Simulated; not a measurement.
Calculated with an electronic-structure code (gas phase, PBE0-D4/def2-TZVP geometries, no zero-point term in ΔE). CCSD(T)/CBS adds triple-zeta CCSD(T) − MP2 to the extrapolated MP2 energy (def2 sets, frozen cores). This one scheme is used for every species. DFT in def2-TZVPP. For Br outer-core shells are correlated without core-valence functions, which leaves a few kJ/mol of doubt a bond. Scalar relativity is left out up to krypton. One conformer a species, not always the lowest.

Reaction (cleavage of the Zn–Si bond): `[CH3][Zn][SiH2]Cl` + HBr → `[CH3][Zn][Br]` + `[SiH3]Cl`

CCSD(T)/CBS gives -145.7 kJ/mol.

(1) Another level gave -144.0 kJ/mol. Which?
A. CAM-B3LYP/def2-TZVPP
B. SCS-MP2/def2-TZVPP
C. PBE-D4/def2-TZVPP
D. HF/def2-TZVPP

Largest T1 diagnostic among the species: 0.013.

Answers

(1) A. CAM-B3LYP -144.0, SCS-MP2/def2-TZVPP -149.2, HF/def2-TZVPP -176.2, PBE-D4 -122.0 kJ/mol.

From r2SCAN to r2SCAN0 (25 % exact exchange), in def2-TZVPP and without D4, ΔE moves by −6.5 kJ/mol. At CCSD(T), def2-SVP lies +4.8 kJ/mol from the extrapolated value and def2-TZVPP +4.7 kJ/mol. In def2-TZVPP, CCSD(T) changes the Hartree–Fock value by +35.1 kJ/mol (the triples alone add +3.9 kJ/mol) and MP2 by +29.0 kJ/mol.

Wall-clock times of runs on species here (2 to 9 atoms): CCSD(T)/def2-SVP single point (2 runs), 0.45 to 0.91 s each on 2 threads; PBE0-D4/def2-TZVP vibrational analysis (4 runs), 3.5 s to 2.1 min each on 2 to 4 threads. They ran on various AMD EPYC and Arm Neoverse processors (where recorded). Some hosts were shared, so the times are rough. The program was a development build.
